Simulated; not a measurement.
Program: an electronic-structure code.

Input file:

```yaml
crystal:
  periodic: [false, false, false]
  atoms:
    - { symbol: Ge, position_ang: [0.0, 0.0, 0.0] }
    - { symbol: H, position_ang: [0.0, 0.0, 1.9] }
    - { symbol: H, position_ang: [1.4616, 0.0, -0.5162] }
    - { symbol: H, position_ang: [-0.73, 1.2648, -0.5162] }
    - { symbol: H, position_ang: [-0.73, -1.2648, -0.5162] }
    - { symbol: Cl, position_ang: [-2.3914, 0.0, 0.7946] }
    - { symbol: H, position_ang: [0.15, 0.1, 0.0] }
basis:
  gaussian: { orbitals: def2-SVP }
hamiltonian:
  xc: pbe
neb:
  order_check: false
  images: 5
  f_tol: 0.05
  max_iterations: 8
  final_atoms:
    - { symbol: Ge, position_ang: [0.0, 0.0, 0.0] }
    - { symbol: H, position_ang: [0.0, 0.0, 1.9] }
    - { symbol: H, position_ang: [1.4616, 0.0, -0.5162] }
    - { symbol: H, position_ang: [-0.73, 1.2648, -0.5162] }
    - { symbol: H, position_ang: [-0.73, -1.2648, -0.5162] }
    - { symbol: Cl, position_ang: [-2.3914, 0.0, 0.7946] }
    - { symbol: H, position_ang: [-0.9803, 0.0, 1.9424] }
  initial_path: idpp
```

Command:

```bash
$ dft run input.yaml --threads 1 --pin off --max-ram 2048MiB --backend cpu --events-out ev --progress --plain --runs-dir out
```

Task: What happens when this is run, and what is wrong with the input?

Result: The last atom was typed 0.18 Å from the first. The program accepted the input, but its numbers aren't properties of this system. The run ended unconverged.

```
WARN: NEB end point (image 0): max|allowed force component| = 7.609e3 eV/Å (the criterion of neb.relax_end_points is 1.000e-2). That is over neb.f_tol: it is no minimum, so the barrier can be far off. Relax it first
WARN: NEB end point (image 6): max|allowed force component| = 2.107e0 eV/Å (the criterion of neb.relax_end_points is 1.000e-2). That is over neb.f_tol: it is no minimum, so the barrier can be far off. Relax it first
NEB iter   1: max|band force component| = 2.599e2 eV/Å  barrier→ = 0.0000 eV  barrier← = 864.0591 eV  Δτ_max = 0.2000 Å  (376 SCF iters)
NEB iter   2: max|band force component| = 5.681e1 eV/Å  barrier→ = 0.0000 eV  barrier← = 864.0591 eV  Δτ_max = 0.2000 Å  (190 SCF iters)
NEB iter   3: max|band force component| = 2.027e1 eV/Å  barrier→ = 0.0000 eV  barrier← = 864.0591 eV  Δτ_max = 0.1968 Å  (168 SCF iters)
NEB iter   4: max|band force component| = 1.245e1 eV/Å  barrier→ = 0.0000 eV  barrier← = 864.0591 eV  Δτ_max = 0.2000 Å  (162 SCF iters)
NEB iter   5: max|band force component| = 2.230e1 eV/Å  barrier→ = 0.0000 eV  barrier← = 864.0591 eV  Δτ_max = 0.1016 Å  (149 SCF iters)
NEB iter   6: max|band force component| = 1.240e1 eV/Å  barrier→ = 0.0000 eV  barrier← = 864.0591 eV  Δτ_max = 0.1009 Å  (139 SCF iters)
NEB iter   7: max|band force component| = 1.035e1 eV/Å  barrier→ = 0.0000 eV  barrier← = 864.0591 eV  Δτ_max = 0.1000 Å  (134 SCF iters)
NEB iter   8: max|band force component| = 1.341e1 eV/Å  barrier→ = 0.0000 eV  barrier← = 864.0591 eV  Δτ_max = 0.0502 Å  (134 SCF iters)
Error: NEB band did not converge after 8 iterations: max|band force component| = 1.34e1 eV/Å (threshold 5.0e-2); raise `neb.max_iterations` in a new run, which can start from the last band evaluated (`neb.initial_path`, with `crystal.atoms` and `neb.final_atoms` set to its first and last images), …
```

Timing: the PBE/def2-SVP path search behind this (7 atoms in its input) lasted 87 s of wall time on one thread of Arm Neoverse V1, with a peak memory of 0.14 GiB. The host was shared with other jobs. The program was a development build.
